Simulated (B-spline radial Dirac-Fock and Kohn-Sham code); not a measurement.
**Diagram lines of Cf³⁺**

System: Cf³⁺ in the configuration [Rn] 5f8 6d1 (not the ground configuration).

Model: Dirac-Fock energy differences between relaxed states, corrected for Breit and QED terms. Program: a radial B-spline solver. A line energy is the difference of two single-hole energies; the list is a selection of electric-dipole transitions between resolved j subshells. The model has no electron correlation.

```
 line  energy (keV)  wavelength (Å)
 K-P3       134.922        0.091893
 K-P2       134.906        0.091904
 K-O3       134.676        0.092061
 K-O2       134.592        0.092118
 K-N3       133.637        0.092777
 K-N2       133.304        0.093009
 K-M3       129.808        0.095514
 K-M2       128.580        0.096426
 K-L3       115.029         0.10779
 K-L2       109.827         0.11289
L1-P3        26.007         0.47674
L1-P2        25.991         0.47702
L1-O3        25.761         0.48129
L1-O2        25.677         0.48286
L2-P1        25.053         0.49489
L2-O4        24.968         0.49657
L1-N3        24.722         0.50151
L2-O1        24.686         0.50225
L1-N2        24.389         0.50836
L2-N4        24.111         0.51422
```

Values without a named source are computed, but for edge energies of neutral atoms, which are taken from tables.
